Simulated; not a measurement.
The geometry has C5v symmetry (within 0.05 Å) and had no frequency check at the DFT level, so a distortion to lower symmetry isn't ruled out.

Species: SeB11H11 (charge 0, multiplicity 1).

These are PBE0-D3(BJ)/def2-SVP in values and carry that method's errors. No frequencies were computed at this level.

Input:
```yaml
crystal:
  periodic: [false, false, false]
  atoms:
    - { symbol: Se, position_ang: [-1.051134, 1.701871, 0.958543] }
    - { symbol: B, position_ang: [0.542273, 1.64333, -0.41932] }
    - { symbol: B, position_ang: [-0.595693, -1.471805, 0.470707] }
    - { symbol: B, position_ang: [0.974998, -0.828634, 1.05139] }
    - { symbol: B, position_ang: [-1.083108, 0.97766, -1.02061] }
    - { symbol: B, position_ang: [0.879616, 0.910167, 1.252496] }
    - { symbol: B, position_ang: [-0.537378, -0.20861, 1.684685] }
    - { symbol: B, position_ang: [0.744008, -1.204392, -0.67836] }
    - { symbol: B, position_ang: [-0.92172, -0.763232, -1.144744] }
    - { symbol: B, position_ang: [0.447546, 0.317811, -1.562399] }
    - { symbol: B, position_ang: [1.619714, 0.277283, -0.205145] }
    - { symbol: B, position_ang: [-1.750524, -0.16707, 0.280022] }
    - { symbol: H, position_ang: [0.871339, 2.748452, -0.670527] }
    - { symbol: H, position_ang: [-0.972701, -2.549563, 0.764278] }
    - { symbol: H, position_ang: [1.686317, -1.460712, 1.747406] }
    - { symbol: H, position_ang: [-1.81006, 1.649988, -1.662747] }
    - { symbol: H, position_ang: [1.428071, 1.538856, 2.08724] }
    - { symbol: H, position_ang: [-0.910094, -0.305645, 2.800151] }
    - { symbol: H, position_ang: [1.30252, -2.108653, -1.187688] }
    - { symbol: H, position_ang: [-1.524281, -1.350194, -1.970651] }
    - { symbol: H, position_ang: [0.793479, 0.479998, -2.67766] }
    - { symbol: H, position_ang: [2.777837, 0.411427, -0.38008] }
    - { symbol: H, position_ang: [-2.911026, -0.238135, 0.482815] }
basis:
  gaussian: { orbitals: def2-svp }
hamiltonian:
  xc: pbe0
  dispersion: d3bj
relax:
  max_steps: 150
```

Output:

```
Functional definition: PBE0
2703 factors; integrals over basis functions are off by at most 3.8e-4 eV
mean field evaluation 1: about -72923.9055 eV, gradient 7.8e1 eV
mean field evaluation 2: about -72807.5232 eV, gradient 2.2e2 eV
mean field evaluation 4: about -72940.6907 eV, gradient 2.3e1 eV
mean field evaluation 8: about -72942.3492 eV, gradient 7.2e-1 eV
mean field evaluation 16: about -72942.3508 eV, gradient 4.8e-5 eV
mean field -72942.35083232 eV, -2680.5819509868 hartree, gradient 5.1e-5 eV, S^2 0.000000; 0 other end points of the search recorded, 0 dependent functions left out
reference -72942.35086873 eV, -2680.5819523245 hartree; 50, 50 occupied and 191, 191 virtual orbitals, 2703 factors
relax step   1: F+E_penalty+E_count = -72943.32999894 eV  Δ(F+E_penalty+E_count) = +0.000e0 eV  max|allowed force component| = 6.654e-1 eV/Å  Δτ_max = 0.0000 Å  (29 SCF iters, accepted)
these checks for a lower state are left out or cut short: starts, cluster_reference, orbital_swaps, neighbouring_geometries, increment
2703 factors; integrals over basis functions are off by at most 3.9e-4 eV
mean field -72942.48351483 eV, -2680.5868269788 hartree, gradient 1.6e-5 eV, S^2 0.000000; 0 other end points of the search recorded, 0 dependent functions left out
reference -72942.48355140 eV, -2680.5868283227 hartree; 50, 50 occupied and 191, 191 virtual orbitals, 2703 factors
relax step   2: F+E_penalty+E_count = -72943.45892971 eV  Δ(F+E_penalty+E_count) = -1.289e-1 eV  max|allowed force component| = 2.398e-1 eV/Å  Δτ_max = 0.0407 Å  (32 SCF iters, accepted)
these checks for a lower state are left out or cut short: starts, cluster_reference, orbital_swaps, neighbouring_geometries, increment
2703 factors; integrals over basis functions are off by at most 4.0e-4 eV
mean field evaluation 32: about -72942.4995 eV, gradient 1.6e-5 eV
mean field -72942.49953646 eV, -2680.5874157631 hartree, gradient 1.6e-5 eV, S^2 0.000000; 0 other end points of the search recorded, 0 dependent functions left out
reference -72942.49957311 eV, -2680.5874171099 hartree; 50, 50 occupied and 191, 191 virtual orbitals, 2703 factors
relax step   3: F+E_penalty+E_count = -72943.47284606 eV  Δ(F+E_penalty+E_count) = -1.392e-2 eV  max|allowed force component| = 9.485e-2 eV/Å  Δτ_max = 0.0151 Å  (32 SCF iters, accepted)
these checks for a lower state are left out or cut short: starts, cluster_reference, orbital_swaps, neighbouring_geometries, increment
2703 factors; integrals over basis functions are off by at most 4.0e-4 eV
mean field -72942.50118657 eV, -2680.5874764033 hartree, gradient 1.6e-5 eV, S^2 0.000000; 0 other end points of the search recorded, 0 dependent functions left out
reference -72942.50122323 eV, -2680.5874777504 hartree; 50, 50 occupied and 191, 191 virtual orbitals, 2703 factors
relax step   4: F+E_penalty+E_count = -72943.47397558 eV  Δ(F+E_penalty+E_count) = -1.130e-3 eV  max|allowed force component| = 2.864e-2 eV/Å  Δτ_max = 0.0049 Å  (33 SCF iters, accepted)
these checks for a lower state are left out or cut short: starts, cluster_reference, orbital_swaps, neighbouring_geometries, increment
2703 factors; integrals over basis functions are off by at most 4.0e-4 eV
mean field -72942.50127966 eV, -2680.5874798242 hartree, gradient 2.0e-5 eV, S^2 0.000000; 0 other end points of the search recorded, 0 dependent functions left out
reference -72942.50131631 eV, -2680.5874811713 hartree; 50, 50 occupied and 191, 191 virtual orbitals, 2703 factors
relax step   5: F+E_penalty+E_count = -72943.47403965 eV  Δ(F+E_penalty+E_count) = -6.407e-5 eV  max|allowed force component| = 5.029e-3 eV/Å  Δτ_max = 0.0015 Å  (26 SCF iters, accepted)
2703 factors; integrals over basis functions are off by at most 4.0e-4 eV
mean field evaluation 64: about -72942.5013 eV, gradient 6.6e-5 eV
mean field -72942.50127966 eV, -2680.5874798242 hartree, gradient 2.0e-5 eV, S^2 0.000000; 1 other end points of the search recorded, 0 dependent functions left out
reference -72942.50131631 eV, -2680.5874811713 hartree; 50, 50 occupied and 191, 191 virtual orbitals, 2703 factors
Total energy: -72943.47407631 eV, -2680.6232294419 hartree
Atom 0 at    -1.033029     1.672334     0.941717 Å, force     0.002970    -0.005029    -0.002729 eV/Å
Atom 1 at     0.568331     1.661278    -0.441452 Å, force     0.000895    -0.000181    -0.000766 eV/Å
Atom 2 at    -0.588879    -1.474869     0.464712 Å, force    -0.001836     0.001314     0.001613 eV/Å
Atom 3 at     0.976633    -0.833797     1.043515 Å, force    -0.000766     0.001770     0.002022 eV/Å
Atom 4 at    -1.095922     0.979775    -1.056860 Å, force     0.000024    -0.000375    -0.000822 eV/Å
Atom 5 at     0.913697     0.910662     1.270334 Å, force     0.000926    -0.000409     0.000081 eV/Å
Atom 6 at    -0.537221    -0.234765     1.712947 Å, force     0.000248    -0.000823     0.000219 eV/Å
Atom 7 at     0.747220    -1.209633    -0.681188 Å, force     0.001115    -0.001849    -0.001030 eV/Å
Atom 8 at    -0.913672    -0.768787    -1.145496 Å, force    -0.002026     0.001779     0.000496 eV/Å
Atom 9 at     0.451004     0.308759    -1.561762 Å, force    -0.001160     0.002535     0.000313 eV/Å
Atom 10 at     1.619274     0.268582    -0.208878 Å, force    -0.000444     0.002513     0.001177 eV/Å
Atom 11 at    -1.779211    -0.192051     0.274698 Å, force    -0.000172    -0.000795    -0.000340 eV/Å
Atom 12 at     0.887934     2.789984    -0.683918 Å, force    -0.000129    -0.000322     0.000096 eV/Å
Atom 13 at    -0.995270    -2.558199     0.783472 Å, force     0.000509     0.000435    -0.000420 eV/Å
Atom 14 at     1.692840    -1.457414     1.777350 Å, force    -0.000302     0.000097    -0.000727 eV/Å
Atom 15 at    -1.837584     1.673929    -1.691680 Å, force     0.000214    -0.000215     0.000164 eV/Å
Atom 16 at     1.453467     1.560744     2.119423 Å, force    -0.000163    -0.000194    -0.000236 eV/Å
Atom 17 at    -0.922620    -0.315120     2.844280 Å, force     0.000118     0.000012    -0.000329 eV/Å
Atom 18 at     1.315865    -2.130112    -1.199572 Å, force    -0.000372     0.000617     0.000339 eV/Å
Atom 19 at    -1.552985    -1.345793    -1.981385 Å, force     0.000676     0.000074     0.000409 eV/Å
Atom 20 at     0.790345     0.504419    -2.696192 Å, force    -0.000032    -0.000481     0.000614 eV/Å
Atom 21 at     2.796360     0.435436    -0.373178 Å, force    -0.000626    -0.000466    -0.000076 eV/Å
Atom 22 at    -2.956579    -0.245166     0.488914 Å, force     0.000334    -0.000008    -0.000069 eV/Å
Dipole moment:    -0.400585     0.648426     0.365176 e Å
```

Cost: roughly 5 core-minutes.
